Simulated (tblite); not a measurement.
A geometry optimisation, step by step.

C3H11GaO2S2.
SMILES with atom numbers: `[CH3:1][O:2][S@@:3](=[O:4])[CH2:5][S@@+:6]([CH3:7])[GaH3-:8]` (hydrogens: H9, H10, H11 on C1; H12, H13 on C5; H14, H15, H16 on C7; H17, H18, H19 on Ga8)
Bond orders are those of one Lewis drawing.

Computed with GFN2-xTB (tblite), gas phase: L-BFGS steps from a force-field or distance-geometry start until the largest atomic force falls under 0.01 eV/Å. 10 of its 184 geometries are shown.

Step 0: E = -756.2169 eV, largest atomic force 3.848 eV/Å
```
atom  x, y, z in Å  |  force x, y, z in eV/Å
C1      2.758    1.034    0.050    0.170   0.961  -0.319
O2      1.979    0.315    0.964   -0.910  -0.940  -0.691
S3      1.692   -1.223    0.275    2.762  -1.332   2.324
O4      2.249   -2.185    1.288   -1.460   1.636  -2.119
C5     -0.102   -1.427    0.430   -1.561  -0.575   1.483
S6     -0.936   -0.409   -0.783    1.260  -0.244  -1.700
C7     -2.569   -1.032   -1.069   -1.316  -0.864   0.629
Ga8    -1.075    1.704   -0.058   -0.021   2.461   1.195
H9      2.205    1.164   -0.907    0.354  -0.012   0.326
H10     2.941    2.044    0.472   -0.161  -0.585  -0.121
H11     3.727    0.541   -0.128   -0.260   0.111  -0.003
H12    -0.361   -2.492    0.239    0.335   0.578   0.116
H13    -0.436   -1.143    1.454    0.288  -0.212  -0.418
H14    -3.139   -1.024   -0.118    0.121   0.002  -0.490
H15    -2.510   -2.067   -1.444   -0.009   0.404   0.065
H16    -3.086   -0.399   -1.803    0.368  -0.092   0.242
H17    -2.604    2.204   -0.191    0.397  -0.457  -0.082
H18    -0.122    2.631   -0.952   -0.192  -0.532   0.048
H19    -0.620    1.773    1.485   -0.167  -0.305  -0.485
```

Step 20: E = -757.2642 eV, largest atomic force 0.277 eV/Å
```
atom  x, y, z in Å  |  force x, y, z in eV/Å
C1      2.612    1.080   -0.025    0.076  -0.015  -0.002
O2      1.543    0.263    0.408   -0.047   0.177   0.026
S3      1.677   -1.400    0.235    0.017   0.050  -0.097
O4      2.145   -2.028    1.443    0.089   0.140   0.042
C5     -0.164   -1.437    0.372    0.213  -0.051   0.101
S6     -0.738   -0.468   -1.029   -0.195  -0.062  -0.149
C7     -2.461   -1.017   -1.006   -0.117  -0.018  -0.039
Ga8    -0.894    1.741    0.069   -0.005   0.091   0.068
H9      2.411    1.437   -1.035   -0.008   0.042  -0.100
H10     2.670    1.932    0.650   -0.033   0.039   0.049
H11     3.560    0.543   -0.013    0.044  -0.117   0.068
H12    -0.547   -2.447    0.336   -0.018  -0.220  -0.101
H13    -0.387   -0.962    1.321   -0.160   0.112   0.196
H14    -2.881   -0.899   -0.012    0.006   0.035   0.145
H15    -2.480   -2.054   -1.318   -0.089  -0.109  -0.040
H16    -3.023   -0.402   -1.697   -0.038   0.089  -0.170
H17    -2.432    1.958   -0.187    0.073  -0.077  -0.022
H18    -0.012    2.565   -0.887    0.113   0.004   0.047
H19    -0.608    1.604    1.579    0.077  -0.109  -0.024
```

Step 41: E = -757.4521 eV, largest atomic force 0.171 eV/Å
```
atom  x, y, z in Å  |  force x, y, z in eV/Å
C1      2.629    1.143   -0.039    0.018   0.011   0.056
O2      1.429    0.413    0.147   -0.041  -0.041   0.020
S3      1.639   -1.254    0.209    0.072  -0.035  -0.074
O4      2.189   -1.644    1.482   -0.026   0.058   0.021
C5     -0.188   -1.484    0.357   -0.030   0.021  -0.047
S6     -0.842   -0.641   -1.112    0.097  -0.040   0.135
C7     -2.606   -1.033   -0.999   -0.003   0.011   0.007
Ga8    -0.712    1.609    0.087   -0.019   0.024  -0.043
H9      2.671    1.538   -1.055    0.022  -0.066  -0.026
H10     2.634    1.975    0.663   -0.044   0.056   0.061
H11     3.485    0.497    0.164    0.067  -0.003  -0.026
H12    -0.408   -2.552    0.339   -0.013   0.076  -0.070
H13    -0.523   -1.018    1.287    0.001  -0.022  -0.049
H14    -2.976   -0.791   -0.006   -0.005   0.002   0.029
H15    -2.743   -2.083   -1.240   -0.048  -0.003   0.044
H16    -3.103   -0.407   -1.735   -0.024  -0.017  -0.014
H17    -2.238    1.859   -0.212   -0.016   0.021  -0.003
H18     0.191    2.548   -0.742   -0.017  -0.028   0.035
H19    -0.537    1.334    1.610    0.009  -0.025  -0.057
```

Step 61: E = -757.4920 eV, largest atomic force 0.104 eV/Å
```
atom  x, y, z in Å  |  force x, y, z in eV/Å
C1      2.643    1.161    0.011   -0.019  -0.033   0.001
O2      1.454    0.391   -0.050   -0.059  -0.023   0.060
S3      1.682   -1.258    0.178    0.008   0.019  -0.084
O4      2.133   -1.499    1.524   -0.012  -0.039   0.001
C5     -0.152   -1.534    0.224    0.024   0.043  -0.032
S6     -0.876   -0.643   -1.177   -0.029  -0.095  -0.031
C7     -2.634   -0.982   -0.875    0.036   0.002   0.008
Ga8    -0.727    1.574   -0.006    0.071  -0.015   0.072
H9      2.904    1.507   -0.989    0.019   0.021  -0.051
H10     2.448    2.018    0.658    0.039  -0.001   0.001
H11     3.455    0.557    0.420    0.010   0.041   0.078
H12    -0.338   -2.603    0.143   -0.011  -0.001  -0.056
H13    -0.518   -1.133    1.170    0.006  -0.001   0.053
H14    -2.922   -0.584    0.096   -0.005   0.018   0.042
H15    -2.792   -2.054   -0.933   -0.036  -0.052   0.027
H16    -3.195   -0.479   -1.657    0.029   0.023  -0.018
H17    -2.227    1.941   -0.291   -0.033  -0.009  -0.029
H18     0.235    2.543   -0.712   -0.012   0.015   0.002
H19    -0.584    1.086    1.471   -0.026   0.087  -0.043
```

Step 81: E = -757.5448 eV, largest atomic force 0.164 eV/Å
```
atom  x, y, z in Å  |  force x, y, z in eV/Å
C1      2.615    1.178    0.177   -0.005   0.008  -0.052
O2      1.426    0.418    0.026    0.046  -0.008  -0.041
S3      1.729   -1.234   -0.012   -0.040  -0.003   0.017
O4      2.183   -1.653    1.291   -0.003  -0.021  -0.081
C5     -0.086   -1.619    0.000    0.061  -0.053   0.076
S6     -0.957   -0.679   -1.281    0.033  -0.011   0.056
C7     -2.642   -0.898   -0.652   -0.081  -0.060   0.027
Ga8    -0.738    1.580   -0.147    0.031  -0.017   0.010
H9      3.143    1.245   -0.783   -0.021  -0.014   0.162
H10     2.308    2.175    0.495    0.019  -0.007   0.004
H11     3.255    0.723    0.941   -0.066   0.052  -0.081
H12    -0.188   -2.691   -0.186   -0.025   0.101   0.014
H13    -0.453   -1.349    0.992    0.009   0.002  -0.023
H14    -2.796   -0.280    0.238    0.041  -0.034  -0.044
H15    -2.790   -1.952   -0.435   -0.029  -0.007  -0.006
H16    -3.323   -0.582   -1.438    0.030   0.023  -0.002
H17    -2.201    1.923   -0.611   -0.015   0.063   0.000
H18     0.262    2.582   -0.749    0.027   0.002  -0.016
H19    -0.757    1.122    1.340   -0.010  -0.015  -0.019
```

Step 102: E = -757.5694 eV, largest atomic force 0.076 eV/Å
```
atom  x, y, z in Å  |  force x, y, z in eV/Å
C1      2.573    1.180    0.233    0.031   0.003  -0.002
O2      1.413    0.405   -0.009    0.037   0.055  -0.005
S3      1.724   -1.241   -0.147    0.008   0.000  -0.030
O4      2.328   -1.707    1.075   -0.009  -0.012   0.021
C5     -0.081   -1.616    0.040   -0.006   0.009  -0.012
S6     -0.972   -0.712   -1.253    0.028  -0.008  -0.014
C7     -2.662   -0.918   -0.633    0.033   0.007  -0.027
Ga8    -0.716    1.589   -0.192   -0.024  -0.014   0.014
H9      3.213    1.197   -0.654   -0.001   0.017   0.016
H10     2.234    2.192    0.463    0.002  -0.051   0.001
H11     3.127    0.772    1.082   -0.026  -0.019   0.006
H12    -0.225   -2.688   -0.086    0.005   0.005  -0.009
H13    -0.387   -1.286    1.033    0.008   0.028   0.015
H14    -2.786   -0.327    0.274   -0.035   0.026   0.062
H15    -2.843   -1.972   -0.454   -0.022  -0.032  -0.001
H16    -3.325   -0.546   -1.409   -0.020   0.007  -0.002
H17    -2.166    1.987   -0.663   -0.003  -0.028  -0.005
H18     0.309    2.569   -0.791   -0.014  -0.006  -0.018
H19    -0.767    1.132    1.298    0.009   0.012  -0.010
```

Step 122: E = -757.5775 eV, largest atomic force 0.040 eV/Å
```
atom  x, y, z in Å  |  force x, y, z in eV/Å
C1      2.579    1.169    0.278   -0.015  -0.015   0.020
O2      1.441    0.413   -0.093   -0.003   0.016   0.004
S3      1.726   -1.240   -0.219   -0.009  -0.001   0.006
O4      2.359   -1.692    0.995    0.009  -0.007   0.012
C5     -0.076   -1.596    0.033    0.008   0.005   0.005
S6     -0.993   -0.729   -1.264   -0.006   0.004   0.001
C7     -2.671   -0.921   -0.607   -0.018   0.000   0.007
Ga8    -0.727    1.580   -0.241   -0.018  -0.027   0.023
H9      3.294    1.219   -0.546   -0.003   0.015  -0.008
H10     2.221    2.170    0.523   -0.012  -0.004  -0.007
H11     3.052    0.722    1.156   -0.008  -0.015  -0.008
H12    -0.234   -2.670   -0.048    0.013  -0.004  -0.010
H13    -0.348   -1.222    1.021    0.012  -0.002   0.001
H14    -2.769   -0.352    0.321    0.005   0.008  -0.006
H15    -2.873   -1.976   -0.450    0.013  -0.014  -0.009
H16    -3.346   -0.517   -1.357   -0.007   0.005   0.007
H17    -2.197    1.942   -0.677    0.005   0.018  -0.001
H18     0.276    2.552   -0.881    0.027   0.012  -0.026
H19    -0.723    1.157    1.261    0.007   0.007  -0.011
```

Step 142: E = -757.5825 eV, largest atomic force 0.025 eV/Å
```
atom  x, y, z in Å  |  force x, y, z in eV/Å
C1      2.531    1.167    0.339   -0.008   0.000   0.007
O2      1.439    0.404   -0.133    0.010  -0.003   0.001
S3      1.734   -1.245   -0.266    0.016  -0.005   0.011
O4      2.361   -1.698    0.952    0.019  -0.005  -0.003
C5     -0.066   -1.614   -0.013    0.000   0.009   0.001
S6     -1.019   -0.725   -1.270    0.009  -0.003  -0.002
C7     -2.669   -0.919   -0.545   -0.008   0.001   0.001
Ga8    -0.699    1.599   -0.310   -0.008  -0.004   0.007
H9      3.279    1.303   -0.447   -0.013   0.004   0.005
H10     2.124    2.135    0.635   -0.002  -0.002   0.001
H11     2.981    0.674    1.204    0.004  -0.001  -0.008
H12    -0.216   -2.687   -0.118   -0.001   0.011   0.003
H13    -0.324   -1.266    0.988   -0.001  -0.014   0.004
H14    -2.728   -0.362    0.391   -0.002   0.005  -0.018
H15    -2.860   -1.978   -0.393   -0.014   0.007   0.004
H16    -3.375   -0.509   -1.263   -0.010   0.009   0.010
H17    -2.177    1.984   -0.699    0.022  -0.012  -0.002
H18     0.314    2.484   -1.057   -0.011   0.014  -0.013
H19    -0.641    1.264    1.210   -0.002  -0.013  -0.010
```

Step 163: E = -757.5844 eV, largest atomic force 0.024 eV/Å
```
atom  x, y, z in Å  |  force x, y, z in eV/Å
C1      2.503    1.171    0.363    0.010   0.004   0.002
O2      1.442    0.395   -0.154    0.001  -0.001   0.005
S3      1.742   -1.254   -0.286    0.018   0.001  -0.016
O4      2.382   -1.702    0.926    0.002   0.005   0.005
C5     -0.056   -1.631   -0.021    0.002  -0.003  -0.001
S6     -1.023   -0.746   -1.270    0.002   0.004  -0.005
C7     -2.667   -0.899   -0.521    0.005   0.005  -0.004
Ga8    -0.684    1.590   -0.345    0.000  -0.010  -0.008
H9      3.250    1.368   -0.410   -0.001   0.003   0.001
H10     2.060    2.111    0.700    0.000  -0.005   0.000
H11     2.964    0.654    1.209   -0.004  -0.007  -0.009
H12    -0.202   -2.704   -0.129   -0.002  -0.009   0.001
H13    -0.308   -1.291    0.983   -0.010   0.006   0.011
H14    -2.701   -0.329    0.408    0.002   0.006   0.010
H15    -2.883   -1.950   -0.355   -0.003  -0.004  -0.002
H16    -3.372   -0.476   -1.233   -0.011  -0.005  -0.001
H17    -2.163    1.969   -0.723   -0.002   0.005  -0.007
H18     0.318    2.469   -1.114    0.003   0.001   0.002
H19    -0.614    1.265    1.176   -0.012   0.005   0.014
```

Step 183: E = -757.5851 eV, largest atomic force 0.008 eV/Å
```
atom  x, y, z in Å  |  force x, y, z in eV/Å
C1      2.497    1.168    0.376    0.002   0.001   0.000
O2      1.437    0.394   -0.149    0.004   0.003   0.001
S3      1.744   -1.251   -0.301   -0.003   0.001   0.000
O4      2.399   -1.706    0.901    0.002  -0.002   0.002
C5     -0.051   -1.639   -0.023   -0.003   0.002  -0.004
S6     -1.026   -0.753   -1.268   -0.002  -0.001   0.000
C7     -2.665   -0.891   -0.505    0.005  -0.004  -0.005
Ga8    -0.686    1.591   -0.366   -0.003  -0.003  -0.003
H9      3.229    1.400   -0.401   -0.004  -0.001  -0.001
H10     2.048    2.090    0.750    0.000  -0.003   0.003
H11     2.976    0.628    1.197   -0.001   0.004   0.000
H12    -0.193   -2.712   -0.133   -0.002   0.000   0.002
H13    -0.301   -1.301    0.983    0.000   0.004  -0.004
H14    -2.687   -0.313    0.421   -0.001   0.001   0.000
H15    -2.884   -1.940   -0.329   -0.001  -0.005   0.005
H16    -3.374   -0.472   -1.214   -0.003   0.001   0.002
H17    -2.158    1.970   -0.776    0.004   0.002  -0.001
H18     0.329    2.469   -1.119    0.002   0.002   0.002
H19    -0.645    1.278    1.160    0.005  -0.002   0.001
```

**Question.** Summarise the path.

**Answer.** The energy falls by 132.02 kJ/mol from step 0 to step 183; nine tenths of that is first reached at step 40. It falls at every step. The largest force goes from 3.848 to 0.008 eV/Å. Among the bonds S6–Ga8 changes most, from 2.238 to 2.536 Å; the atoms move by 0.820 Å rms after alignment.

**Question.** Follow the three bonds and two angles with the largest change from start to end.

**Answer.** 
| step | E above end (kJ/mol) | largest force (eV/Å) | S6–Ga8 (Å) | Ga8–H18 (Å) | S3=O4 (Å) | S6–Ga8–H17 (°) | C7–S6–Ga8 (°) |
| --- | --- | --- | --- | --- | --- | --- | --- |
| 0 | 132.02 | 3.848 | 2.238 | 1.602 | 1.504 | 108.9 | 109.1 |
| 8 | 55.67 | 0.459 | 2.560 | 1.539 | 1.440 | 97.2 | 105.8 |
| 16 | 35.98 | 0.359 | 2.501 | 1.535 | 1.441 | 96.3 | 102.6 |
| 24 | 24.98 | 0.439 | 2.517 | 1.547 | 1.441 | 93.5 | 101.2 |
| 32 | 15.65 | 0.235 | 2.540 | 1.543 | 1.439 | 90.1 | 101.7 |
| 40 | 13.10 | 0.125 | 2.555 | 1.543 | 1.440 | 89.9 | 102.2 |
| 48 | 11.53 | 0.122 | 2.536 | 1.535 | 1.441 | 91.7 | 101.9 |
| 56 | 10.05 | 0.117 | 2.521 | 1.536 | 1.441 | 93.2 | 99.8 |
| 64 | 8.33 | 0.095 | 2.525 | 1.535 | 1.440 | 93.9 | 97.2 |
| 72 | 5.96 | 0.152 | 2.549 | 1.543 | 1.442 | 92.9 | 94.3 |
| 80 | 3.97 | 0.135 | 2.533 | 1.538 | 1.441 | 89.6 | 92.5 |
| 88 | 2.98 | 0.091 | 2.529 | 1.540 | 1.441 | 88.9 | 92.6 |
| 95 | 2.02 | 0.092 | 2.538 | 1.538 | 1.442 | 90.9 | 92.8 |
| 103 | 1.40 | 0.077 | 2.547 | 1.540 | 1.441 | 90.5 | 93.3 |
| 111 | 1.02 | 0.055 | 2.541 | 1.540 | 1.441 | 90.3 | 93.4 |
| 119 | 0.79 | 0.026 | 2.537 | 1.540 | 1.441 | 90.1 | 92.8 |
| 127 | 0.63 | 0.038 | 2.536 | 1.541 | 1.442 | 90.4 | 92.6 |
| 135 | 0.48 | 0.039 | 2.536 | 1.538 | 1.442 | 91.0 | 92.9 |
| 143 | 0.24 | 0.024 | 2.535 | 1.539 | 1.442 | 90.7 | 93.6 |
| 151 | 0.17 | 0.019 | 2.534 | 1.538 | 1.442 | 90.5 | 93.7 |
| 159 | 0.09 | 0.015 | 2.533 | 1.539 | 1.442 | 90.4 | 93.0 |
| 167 | 0.05 | 0.013 | 2.534 | 1.539 | 1.442 | 90.5 | 92.5 |
| 175 | 0.03 | 0.019 | 2.537 | 1.539 | 1.442 | 90.5 | 92.3 |
| 183 | 0.00 | 0.008 | 2.536 | 1.539 | 1.442 | 90.2 | 92.4 |

What follows is the cost of the whole relaxation. The run took 3.1 s of wall time on one thread, Arm Neoverse N1 (aarch64), shared host with 64 logical CPUs at a one-minute load of 61.
